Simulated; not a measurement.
The numbers below are computed, except where a source is named.
Question: These are the eigenvalues of the occupied orbitals of an atom or ion with whole-number occupations (eV). Level of theory: Dirac Kohn-Sham, LB94 model potential, spin-unpolarised, spherical densities, finite nucleus; Fermi nuclear charge, rms radius of each element as measured or else 0.836 A^(1/3) + 0.57 fm (a radial shooting solver on a logarithmic mesh with Libxc functionals).

1s1/2: -113319.8
2s1/2: -27451.40
2p1/2: -26975.19
2p3/2: -23708.82

Which element is it, and in what charge state? The configuration may be excited. Open shells, if any, fill j = l - 1/2 first.

Answer: Z = 88, radium, charge +80: Ra80+ in [He] 2s2 2p4. The list shows which subshells hold electrons but not how many an open one holds; the 1s level, -4164.4 hartree, gives Z - s = 91.3 by -(Z - s)^2/2, which with screening and relativity narrows Z to a few neighbours, and the depths of the outer levels then fix element, charge and occupations together.

Time and hardware: the run behind this took 0.06 s (wall time) on one thread (processor not recorded).
